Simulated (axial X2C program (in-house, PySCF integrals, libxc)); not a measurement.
**Low determinants of MtC at the PBE0 level, spin-free**

All values were computed with an in-house all-electron X2C program for linear molecules (integrals from PySCF). Spin-free means the one-electron spin-free X2C Hamiltonian. Basis: Mt dyall-cv3z [14s16p12d9f4g], C dyall-v3z [7s6p2d1f] (cores contracted in-house); Gaussian nuclei, density fitting, unrestricted open shells. Masses: Mt 278 u (mass number), C 12.000 u.

Search at 1.722 Å (vertical energies from the lowest determinant):

| ΔE (eV) | state | electrons beyond evenly filled partner blocks | electrons in σ, π, δ, φ |
| --- | --- | --- | --- |
| 0.00 | M_S = 1/2, Λ = 2 | δ+α, δ+β, δ-α | 40 44 23 8 |
| 1.60 | M_S = 1/2, Λ = 0 | σα | 39 44 24 8 |
| 2.55 | M_S = 3/2, Λ = 1 | π+α, δ+α, δ-α | 40 45 22 8 |
| 2.83 | M_S = 1/2, Λ = 1 | π+β, δ+α, δ-α | 40 45 22 8 |
| 2.92 | M_S = 1/2, Λ = 1 | π+α, π+β, π-α | 40 43 24 8 |
| 3.50 | M_S = 1/2, Λ = 1 | π+α, δ+α, δ-β | 40 45 22 8 |
| 3.57 | M_S = 1/2, Λ = 1 | π+α, δ+β, δ-α | 40 45 22 8 |

Lowest determinant, M_S = 1/2, Λ = 2 (beyond evenly filled blocks: δ+α, δ+β, δ-α): Re = 1.719 Å, ωe = 1184.7 cm⁻¹.

The determinant in row 2 of the search, M_S = 1/2, Λ = 0 (beyond evenly filled blocks: σα), was followed along the bond at PBE0; measured from the minimum of the lowest determinant it gives:

Te = 1.595 eV (12865 cm⁻¹), Re = 1.716 Å, ωe = 1100.1 cm⁻¹.

**Question.** Compare the bond of the determinant in row 2 with that of the lowest one.

**Answer.** At PBE0 its Re is 0.003 Å shorter and its force constant, which goes as ωe², is 0.86 times that of the lowest determinant. T0 ≈ Te + Δωe/2 = 12865 + (-42) = 12823 cm⁻¹.

The search compares states at one distance, so a state with another bond length can lie lower; it is not exhaustive and yields mostly the lowest determinant of each block pattern, so other components and higher states of one pattern are missing. These are energies of single determinants, not of spin-adapted states; PBE0 term energies can be off by some tenths of an eV, and the functional has no current term. Spin–orbit coupling is large for these atoms, so the spin-free order is a model.

Cost: 3 timed runs behind this (inputs of 2 atoms) needed 6.4 to 89 s of wall time each, on one thread of Arm Neoverse V1. The hosts were shared with other jobs.
